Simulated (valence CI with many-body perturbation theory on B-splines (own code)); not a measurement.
# Rg106+: E2, M1, M2 decay

Calculated by relativistic CI+MBPT: three valence electrons over a frozen Dirac-Fock core [He], a basis of 11 s, 11 p, 9 d, 7 f, 5 g, 2 h, 1 i functions for each j, with the one-electron correlation potential Σ1, the two-electron term Σ2, the three-electron term Σ3, Breit, model QED; selected CI, second order for the rest (own B-spline code, finite nucleus).

The last digits are not significant, and no measured levels were compared; by estimate large intervals hold to a few tenths of a per cent, small ones and those within an open d or f shell to about a per cent. The start configuration was taken from a lighter ion of the sequence.

Lines 1 to 48 of 48 in falling wavelength, among levels below 3187.7 Ry, chosen from the decays that carry over 1 % of a level's rate. Wavelengths and rates use the calculated energies. Electric multipoles are in the length gauge, E1 and E2 with the static RPA response of the core. Weak lines are less certain than strong ones. Lines between different terms over intervals too small for the method are left out, as are lines whose strength nearly cancels. The highest levels of a list are the least certain.

Levels are named by their leading jj configuration (3d3/2^4 stands for four electrons in 3d with j = 3/2), which in mixed levels can hold well under half, so a name can repeat and another be missing. Letters in brackets count levels of one name in rising energy.

```
λ vac (nm)                       Upper                       Lower  Type   A (s⁻¹)  Branch %
    0.1159  (2s 2p1/2 2p3/2) J=3/2 [a]          (2s 2p1/2^2) J=1/2    M1  5.59e+12      39.3
    0.1156      (2s 2p1/2 2p3/2) J=5/2          (2s 2p1/2^2) J=1/2    E2  2.20e+11      76.9
    0.1140          (2s 2p3/2^2) J=5/2      (2s 2p1/2 2p3/2) J=5/2    M1  4.60e+12       1.7
    0.1140          (2s^2 2p3/2) J=3/2          (2s^2 2p1/2) J=1/2    M1  4.81e+12      36.3
    0.1140          (2s^2 2p3/2) J=3/2          (2s^2 2p1/2) J=1/2    E2  2.85e+11       2.1
    0.1136          (2s 2p3/2^2) J=5/2  (2s 2p1/2 2p3/2) J=3/2 [a]    M1  3.56e+12       1.3
    0.1103      (2s 2p1/2 2p3/2) J=5/2          (2s^2 2p1/2) J=1/2    M2  5.70e+10      20.0
    0.1065       (2p1/2^2 4f5/2) J=5/2       (2p1/2^2 3p1/2) J=1/2    E2  2.13e+13       1.1
    0.1064          (2s^2 4f5/2) J=5/2          (2s^2 3p1/2) J=1/2    E2  2.03e+13       1.0
    0.1061      (2s 2p1/2 4f5/2) J=7/2      (2s 2p1/2 3p1/2) J=3/2    E2  2.15e+13       1.1
   0.06385  (2s 2p1/2 3p1/2) J=1/2 [a]  (2s 2p1/2 2p3/2) J=3/2 [a]    E2  2.18e+13       1.5
   0.06368          (2s^2 3p1/2) J=1/2          (2s^2 2p3/2) J=3/2    E2  2.80e+13      19.9
   0.06368          (2s^2 3p1/2) J=1/2          (2s^2 2p3/2) J=3/2    M1  4.86e+12       3.5
   0.05508      (2s 2p1/2 3p3/2) J=5/2  (2s 2p1/2 2p3/2) J=3/2 [b]    E2  4.66e+12       2.6
   0.05502       (2p1/2^2 3p3/2) J=3/2       (2p1/2^2 2p3/2) J=3/2    E2  1.76e+13       1.4
   0.05471      (2s 2p1/2 3p3/2) J=5/2      (2s 2p1/2 2p3/2) J=5/2    E2  1.01e+13       5.6
   0.05471  (2s 2p1/2 3p3/2) J=3/2 [a]  (2s 2p1/2 2p3/2) J=3/2 [a]    E2  1.31e+13       2.4
   0.05465          (2s^2 3p3/2) J=3/2          (2s^2 2p3/2) J=3/2    E2  1.82e+13       8.3
   0.05463      (2s 2p1/2 3p3/2) J=5/2  (2s 2p1/2 2p3/2) J=3/2 [a]    E2  1.99e+12       1.1
   0.04026          (2s^2 4p3/2) J=3/2          (2s^2 2p3/2) J=3/2    E2  7.11e+12       2.5
   0.03995  (2s 2p1/2 4f7/2) J=7/2 [a]  (2s 2p1/2 2p3/2) J=3/2 [b]    E2  2.09e+13       1.1
   0.03991      (2s 2p1/2 4f7/2) J=5/2      (2s 2p1/2 2p3/2) J=1/2    E2  5.30e+13       2.8
   0.03990  (2s 2p1/2 4f7/2) J=7/2 [b]  (2s 2p1/2 2p3/2) J=3/2 [b]    E2  4.52e+13       2.4
   0.03990       (2p1/2^2 4f7/2) J=7/2       (2p1/2^2 2p3/2) J=3/2    E2  8.00e+13       4.2
   0.03972  (2s 2p1/2 4f7/2) J=7/2 [a]  (2s 2p1/2 2p3/2) J=3/2 [a]    E2  5.99e+13       3.2
   0.03971      (2s 2p1/2 4f7/2) J=9/2      (2s 2p1/2 2p3/2) J=5/2    E2  8.14e+13       4.3
   0.03967          (2s^2 4f7/2) J=7/2          (2s^2 2p3/2) J=3/2    E2  8.13e+13       4.3
   0.03717  (2s 2p1/2 3p3/2) J=3/2 [a]          (2s 2p1/2^2) J=1/2    E2  8.16e+12       1.5
   0.03713      (2s 2p1/2 3p3/2) J=5/2          (2s 2p1/2^2) J=1/2    E2  1.76e+13       9.7
   0.03694          (2s^2 3p3/2) J=3/2          (2s^2 2p1/2) J=1/2    E2  2.31e+13      10.5
   0.03694          (2s^2 3p3/2) J=3/2          (2s^2 2p1/2) J=1/2    M1  3.42e+12       1.6
   0.03653  (2s 2p1/2 3d3/2) J=3/2 [a]          (2s^2 2p1/2) J=1/2    E2  5.34e+13       1.6
   0.03649      (2s 2p1/2 3d3/2) J=5/2          (2s^2 2p1/2) J=1/2    E2  1.54e+14       9.2
   0.03647       (2p1/2^2 3d3/2) J=3/2          (2s 2p1/2^2) J=1/2    E2  2.00e+14      10.8
   0.03577  (2s 2p1/2 3d5/2) J=5/2 [b]          (2s^2 2p1/2) J=1/2    E2  2.07e+14       2.4
   0.03576       (2p1/2^2 3d5/2) J=5/2          (2s 2p1/2^2) J=1/2    E2  1.98e+14       2.3
   0.03576      (2s 2p1/2 3d5/2) J=3/2          (2s^2 2p1/2) J=1/2    E2  2.46e+14       2.9
   0.02988      (2s 2p1/2 4p3/2) J=5/2          (2s 2p1/2^2) J=1/2    E2  9.39e+12       1.1
   0.02975          (2s^2 4p3/2) J=3/2          (2s^2 2p1/2) J=1/2    E2  1.09e+13       3.8
   0.02968  (2s 2p1/2 4f5/2) J=5/2 [a]          (2s 2p1/2^2) J=1/2    E2  3.18e+13       1.6
   0.02965  (2s 2p1/2 4f5/2) J=5/2 [b]          (2s 2p1/2^2) J=1/2    E2  4.21e+13       2.1
   0.02965      (2s 2p1/2 4f5/2) J=3/2          (2s 2p1/2^2) J=1/2    E2  7.28e+13       3.5
   0.02952          (2s^2 4f5/2) J=5/2          (2s^2 2p1/2) J=1/2    E2  5.07e+13       2.5
   0.02950      (2s 2p1/2 4d3/2) J=5/2          (2s^2 2p1/2) J=1/2    E2  3.45e+13       2.7
   0.02949       (2p1/2^2 4d3/2) J=3/2          (2s 2p1/2^2) J=1/2    E2  4.98e+13       4.0
   0.02930  (2s 2p1/2 4d5/2) J=5/2 [b]          (2s^2 2p1/2) J=1/2    E2  5.10e+13       1.4
   0.02929      (2s 2p1/2 4d5/2) J=3/2          (2s^2 2p1/2) J=1/2    E2  7.22e+13       1.9
   0.02929       (2p1/2^2 4d5/2) J=5/2          (2s 2p1/2^2) J=1/2    E2  5.80e+13       1.6
```

Time and hardware: the run behind this needed 1.9 min of wall time on one thread of Arm Neoverse V1. The host was shared with other jobs, which can slow a run.
